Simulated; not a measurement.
Reactions of C2H5BOSi, SMILES `BO[SiH2]C#C`.

Calculated with an electronic-structure code (gas phase, PBE0-D4/def2-TZVP geometries, no zero-point term in ΔE). CCSD(T)/CBS adds triple-zeta CCSD(T) − MP2 to the extrapolated MP2 energy (def2 sets, frozen cores). This one scheme is used for every species. Functionals use def2-TZVPP. B3LYP here is the variant with VWN-RPA as its local correlation; programs differ in this. For Ge, Se outer-core shells are correlated without core-valence functions, which leaves a few kJ/mol of doubt a bond. Scalar relativity is left out up to krypton. Each species was taken in one conformer, which may not be the lowest.

```json
{"reaction": "`BO[SiH2]C#C` + `C[SiH]1CS1` → `BO[SiH2]C` + `C#C[SiH]1CS1`", "PBE-D4 (kcal/mol)": "-0.1", "B3LYP-D4 (kcal/mol)": "0.2", "CCSD(T)/CBS(def2) (kcal/mol)": "0.6"}
{"reaction": "`BO[SiH2]C#C` + `N=CO` → `BN=CO` + `C#C[SiH2]O`", "PBE-D4 (kcal/mol)": "2.9", "B3LYP-D4 (kcal/mol)": "5.6", "CCSD(T)/CBS(def2) (kcal/mol)": "7.7"}
{"reaction": "`BO[SiH2]C#C` + `CC=N` → `BCC=N` + `C#C[SiH2]O`", "PBE-D4 (kcal/mol)": "30.4", "B3LYP-D4 (kcal/mol)": "32.9", "CCSD(T)/CBS(def2) (kcal/mol)": "31.8"}
{"reaction": "`BO[SiH2]C#C` + `CSB(F)F` → `BO[SiH2]SC` + `C#CB(F)F`", "PBE-D4 (kcal/mol)": "-1.1", "B3LYP-D4 (kcal/mol)": "-0.7", "CCSD(T)/CBS(def2) (kcal/mol)": "-0.3"}
{"reaction": "`BO[SiH2]C#C` + `C=O` → `C#C[SiH2]C=O` + `BO`", "PBE-D4 (kcal/mol)": "20.0", "B3LYP-D4 (kcal/mol)": "24.5", "CCSD(T)/CBS(def2) (kcal/mol)": "25.3"}
{"reaction": "`BO[SiH2]C#C` + `O[SiH]([SiH3])CCl` → `C#C[SiH2]CCl` + `BO[SiH](O)[SiH3]`", "PBE-D4 (kcal/mol)": "-2.1", "B3LYP-D4 (kcal/mol)": "-1.9", "CCSD(T)/CBS(def2) (kcal/mol)": "-1.8"}
{"reaction": "`BO[SiH2]C#C` + `F[BH][GeH2][F]` → `BO[SiH2][GeH2][F]` + `C#CBF`", "PBE-D4 (kcal/mol)": "-10.4", "B3LYP-D4 (kcal/mol)": "-9.6", "CCSD(T)/CBS(def2) (kcal/mol)": "-7.6"}
{"reaction": "`BO[SiH2]C#C` + `[GeH3][SeH]` → `BO[SiH2][GeH3]` + `C#C[SeH]`", "PBE-D4 (kcal/mol)": "25.8", "B3LYP-D4 (kcal/mol)": "29.3", "CCSD(T)/CBS(def2) (kcal/mol)": "30.4"}
{"reaction": "`BO[SiH2]C#C` + `N[SiH](F)F` → `BN[SiH](F)F` + `C#C[SiH2]O`", "PBE-D4 (kcal/mol)": "-0.5", "B3LYP-D4 (kcal/mol)": "1.1", "CCSD(T)/CBS(def2) (kcal/mol)": "0.6"}
{"reaction": "`BO[SiH2]C#C` + GeH₄ → `BO[SiH2][GeH3]` + acetylene", "PBE-D4 (kcal/mol)": "4.8", "B3LYP-D4 (kcal/mol)": "7.0", "CCSD(T)/CBS(def2) (kcal/mol)": "6.8"}
```

Largest T1 diagnostic: 0.015, for `BN=CO`.

Wall times of runs on species here (4 to 12 atoms): PBE-D4/def2-TZVPP single point (28 runs), 0.4 to 14 s each on 2 to 4 threads; B3LYP-D4/def2-TZVPP single point (28 runs), 0.45 to 23 s each on 2 to 4 threads; PBE0-D4/def2-TZVP relaxation (28 runs), 2.4 s to 2.6 min each on 2 to 4 threads, plus one NVIDIA H100 GPU for one of the runs; CCSD(T)/def2-TZVPP single point (28 runs), 1 s to 7 min each on 2 to 4 threads, plus one NVIDIA H100 GPU for 2 of the runs. They ran on various AMD EPYC, Arm Neoverse and Intel Xeon processors (where recorded). Some hosts and some GPUs were shared, so the times are rough. The program was a development build.
